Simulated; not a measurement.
Problem. These are the eigenvalues of the occupied orbitals of an atom or ion with whole-number occupations (eV). Method: scalar-relativistic Kohn-Sham, PBE, spin-polarised, spherical densities, finite nucleus; Fermi nuclear charge, rms radius of each element as measured or else 0.836 A^(1/3) + 0.57 fm; computed with a radial shooting solver on a logarithmic mesh with Libxc functionals.

1s down: -119033.4
1s up: -119033.4
2s up: -22359.26
2s down: -22359.25
2p up: -18521.36
2p down: -18521.35
3s up: -5673.142
3s down: -5672.707
3p up: -4609.934
3p down: -4609.480
3d up: -3699.403
3d down: -3699.052
4s up: -1462.176
4s down: -1461.893
4p up: -1114.778
4p down: -1114.545
4d up: -769.3493
4d down: -769.0949
4f up: -405.1994
4f down: -404.7856
5s up: -334.3284
5s down: -332.8932
5p up: -226.6426
5p down: -224.7023
5d up: -114.4229
5d down: -111.9388
6s up: -61.1770
6s down: -58.4372
6p up: -35.7403
6p down: -33.5697
5f up: -15.2568

Which element is it, and in what charge state? The configuration may be excited. Open shells, if any, are filled with parallel spins first.

Solution. Z = 93, neptunium, charge +2: Np2+ in [Rn] 5f5. The list shows which subshells hold electrons but not how many an open one holds; the 1s level, -4374.4 hartree, gives Z - s = 93.5 by -(Z - s)^2/2, which with screening and relativity narrows Z to a few neighbours, and the depths of the outer levels then fix element, charge and occupations together.

The run behind this needed 0.44 s (wall time) on one thread (processor not recorded).
